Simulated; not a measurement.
`C=N[Si](O)(F)Cl` and `CN[Si](O)(F)Cl` differ in one atom or group.

PBE0-D4/def2-TZVP geometries, multiplicity 1. Each molecule was computed in one conformer, which needn't be the lowest.

```csv
property,`C=N[Si](O)(F)Cl`
HOMO energy (PBE/def2-TZVPP) / eV,-6.32
HOMO–LUMO gap (PBE/def2-TZVPP) / eV,3.75
LUMO energy (PBE0/def2-TZVPP) / eV,-1.48
HOMO–LUMO gap (ωB97M-V/def2-TZVPP) / eV,10.93
HOMO energy (B3LYP/def2-TZVPP) / eV,-7.57
LUMO energy (ωB97M-V/def2-TZVPP) / eV,0.78
```

(1) Give the same properties after the change, and the shifts. (An estimate is asked.)

Results:

(1) The calculation gave: 
```csv
property,`CN[Si](O)(F)Cl`,shift
HOMO energy (PBE/def2-TZVPP) / eV,-6.06,0.26
HOMO–LUMO gap (PBE/def2-TZVPP) / eV,5.66,1.91
LUMO energy (PBE0/def2-TZVPP) / eV,0.49,1.97
HOMO–LUMO gap (ωB97M-V/def2-TZVPP) / eV,11.82,0.89
HOMO energy (B3LYP/def2-TZVPP) / eV,-7.26,0.31
LUMO energy (ωB97M-V/def2-TZVPP) / eV,1.98,1.20
```

With PBE0 the HOMO rises by 0.30 eV and the LUMO rises by 1.97 eV, so the gap widens by about 1.67 eV. PBE moves the HOMO by 0.26 eV and ωB97M-V by 0.31 eV.

B3LYP here is the variant with VWN-RPA as its local correlation; programs differ in this.

Positive LUMOs are unbound, so they and the gaps depend on the basis.

Wall-clock times of runs on species here (9 to 11 atoms): PBE0-D4/def2-TZVPP single point (2 runs), 3 to 3.5 s each; B97M-V/def2-TZVPP single point, 8.5 s; wB97M-V/def2-TZVPP single point (2 runs), 11 to 13 s each; PBE0-D4/def2-TZVP relaxation (2 runs), 47 to 56 s each; PBE0-D4/def2-TZVP vibrational analysis, 2.2 min. They ran on 4 threads of Arm Neoverse V2. The hosts were shared, and the program was a development build.
